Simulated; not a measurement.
Species: the astatine ion At35+. Configuration: [Kr] 4d10 4f4.

Method: Dirac Kohn-Sham, PBE, spin-unpolarised, spherical densities, finite nucleus; open shells fill j = l - 1/2 first; Fermi nuclear charge, rms radius 5.5391 fm; computed with a radial shooting solver on a logarithmic mesh with Libxc functionals.

Energy parts (eV):
part                       energy
total                  -605542.13
kinetic                 716982.06
electron-nucleus      -1472343.94
Hartree                 159657.12
exchange-correlation     -9837.36

Orbitals (lengths in bohr, moments of r in powers of bohr):
orbital  occ.  eigenvalue (eV)      <r^2>
1s1/2       2        -97005.09  0.0003254
2s1/2       2        -18662.29   0.004856
2p1/2       2        -18006.60   0.003395
2p3/2       4        -15407.07   0.004571
3s1/2       2        -5550.091    0.03118
3p1/2       2        -5253.224    0.02821
3p3/2       4        -4662.062    0.03429
3d3/2       4        -4178.193    0.02599
3d5/2       6        -4053.831    0.02762
4s1/2       2        -2211.670     0.1359
4p1/2       2        -2080.396     0.1349
4p3/2       4        -1911.935     0.1575
4d3/2       4        -1700.036     0.1528
4d5/2       6        -1666.237     0.1593
4f5/2       4        -1401.769     0.1388
4f7/2       0        -1392.364     0.1414
5s1/2       0        -1160.427     0.4465
5p1/2       0        -1101.213     0.4600
5p3/2       0        -1038.967     0.5163

The highest occupied level is 4f5/2 at -1401.8 eV. The density falls to 0.001 e/bohr^3 at r = 1.07 bohr. The electron density at the nucleus is 3.5e+06 e/bohr^3. For comparison, the ionisation energy in NIST's Atomic Spectra Database is 1450 eV (theoretical). In exact Kohn-Sham theory the highest level is minus the ionisation energy, but local and semilocal functionals leave it too shallow, through self-interaction and a potential that decays too fast; potentials with the right tail come closer.

Beside tabulated values, note that spin-unpolarised runs miss the spin-polarisation part of the exchange energy of open shells.

Cost: the calculation behind this took 0.11 s of wall time on one thread (processor not recorded).
